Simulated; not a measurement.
`CB(C)F` + BH₃ → `BB(C)F` + CH₄  (formal exchange of groups at a B–C bond)

Computed with an electronic-structure code on PBE0-D4/def2-TZVP structures; ΔE is electronic, products minus reactants. CCSD(T)/CBS is the MP2 limit (def2-TZVPP, def2-QZVPP) plus CCSD(T) − MP2 in def2-TZVPP, frozen cores. This one scheme is used for every species. DFT in def2-TZVPP.

`CB(C)F`:

```xyz
10

C     0.148    0.435   -1.319
B     0.342    0.373    0.230
C    -0.351   -0.657    1.180
F     1.162    1.270    0.787
H    -0.844    0.103   -1.635
H     0.862   -0.264   -1.776
H     0.355    1.421   -1.737
H    -1.314   -0.231    1.492
H     0.221   -0.846    2.091
H    -0.581   -1.604    0.687
```

BH₃:

Cartesian coordinates in Å:
```
B 0.000 0.000 0.000
H -0.867 -0.262 -0.777
H 1.015 0.497 -0.384
H -0.147 -0.235 1.161
```

`BB(C)F`:

```xyz
9

B     0.692   -0.371   -1.419
B    -0.506   -0.083   -0.276
C    -0.212    0.337    1.204
F    -1.795   -0.224   -0.615
H     1.125    0.503   -2.115
H     1.209   -1.446   -1.543
H     0.833    0.563    1.419
H    -0.522   -0.482    1.865
H    -0.824    1.203    1.479
```

CH₄:

Cartesian coordinates in Å:
```
C 0.000 0.000 0.000
H -0.244 0.671 0.823
H -0.549 -0.934 0.118
H 1.070 -0.205 0.003
H -0.277 0.468 -0.944
```

Q: Is it downhill or uphill in electronic energy at CCSD(T)/CBS, and by how much? (An estimate is asked.)

A: The calculation gave: Uphill: ΔE = +0.27 eV.

Q: What do these levels give: PBE-D4, revPBE-D4, BLYP-D4, BHLYP-D4, PBE0, RPA@PBE/def2-TZVPP, HF/def2-SVP, CCSD/def2-SVP, SCS-MP2/def2-TZVPP, MP2/def2-QZVPP, SCS-MP2/def2-QZVPP, HF/CBS(def2)? (Estimate.)

A: The calculation gave: PBE-D4 0.16, revPBE-D4 0.17, BLYP-D4 0.19, BHLYP-D4 0.27, PBE0 0.21, RPA@PBE/def2-TZVPP 0.29, HF/def2-SVP 0.33, CCSD/def2-SVP 0.29, SCS-MP2/def2-TZVPP 0.31, MP2/def2-QZVPP 0.32, SCS-MP2/def2-QZVPP 0.31, HF/CBS(def2) 0.32 eV.

Q: What do rigid-rotor, harmonic-oscillator terms from PBE0-D4/def2-TZVP frequencies (298.15 K, 1 bar) make of the CCSD(T)/CBS value? (An estimate is asked.)

A: the program gave: ΔZPE = +0.04 eV, ΔH = +0.31 eV, ΔS = 2 J/(mol·K), ΔG = +0.31 eV. Modes under 50 cm⁻¹ make the entropy rough.

Largest T1 diagnostic among the species: 0.012.

From r2SCAN to r2SCAN0 (25 % exact exchange), in def2-TZVPP and without D4, ΔE moves by +0.04 eV. Leaving LDA and LC-ωPBE aside and taking each functional with its dispersion term where it has one, the values, not all of them listed here, spread over 0.13 eV, from PBE-D4 to ωB97M-V. LDA lies +0.04 eV from PBE without D4.

Wall times of runs on species here (4 to 10 atoms): revPBE-D4/def2-TZVPP single point (4 runs), 0.25 to 1.7 s each; PBE0-D4/def2-TZVPP single point (4 runs), 0.25 to 2 s each; CCSD(T)/def2-SVP single point (4 runs), 0.2 to 2.3 s each; wB97M-V/def2-TZVPP single point (4 runs), 0.9 to 7 s each; PBE0-D4/def2-TZVP relaxation (4 runs), 0.85 to 30 s each; PBE0-D4/def2-TZVP vibrational analysis (4 runs), 1.7 to 75 s each. They ran on 2 to 4 threads of AMD EPYC 7B13 or Arm Neoverse V2 (where recorded). Some hosts were shared with other jobs. The program was a development build.
